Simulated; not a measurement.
Reactions of AlBrFH (`[F][AlH][Br]`).

Program: an electronic-structure code. Geometries: PBE0-D4/def2-TZVP. ΔE: electronic, gas phase. CCSD(T)/CBS adds triple-zeta CCSD(T) − MP2 to the extrapolated MP2 energy (def2 sets, frozen cores). This one scheme is used for every species. Functionals use def2-TZVPP. No spin–orbit coupling; open shells (•) take unrestricted orbitals. For Br outer-core shells are correlated without core-valence functions, which leaves a few kJ/mol of doubt a bond. Scalar relativity is left out up to krypton. One conformer a species, not always the lowest.

| reaction | MP2/CBS(def2) (kJ/mol) | r2SCAN-D4 (kJ/mol) | CCSD(T)/CBS(def2) (kJ/mol) |
| --- | --- | --- | --- |
| `[F][AlH][Br]` + `B[SiH2][CH2][AlH][CH3]` → `[CH3][AlH][AlH][F]` + `B[SiH2]CBr` | 256 | 248 | 240 |
| `[F][AlH][Br]` + H₂S → `[F][AlH][SH]` + HBr | 50 | 46 | 48 |
| `[F][AlH][Br]` + `N[SiH3]` → `[F][AlH][NH][SiH3]` + HBr | 59 | 57 | 55 |
| `[F][AlH][Br]` + PH₃ → `[F][AlH][PH2]` + HBr | 121 | 115 | 117 |
| `[F][AlH][Br]` + `[CH3]`• → `[F][Al][Br]`• + CH₄ | -112 | -103 | -101 |

Largest T1 diagnostic: 0.014, for `[F][AlH][PH2]`.

Wall-clock times of runs on species here: PBE0-D4/def2-TZVP vibrational analysis (12 runs), 1.7 s to 2.3 min each. They ran on 2 to 4 threads of various AMD EPYC, Arm Neoverse and Intel Xeon processors (where recorded). Some shared hosts; development build.
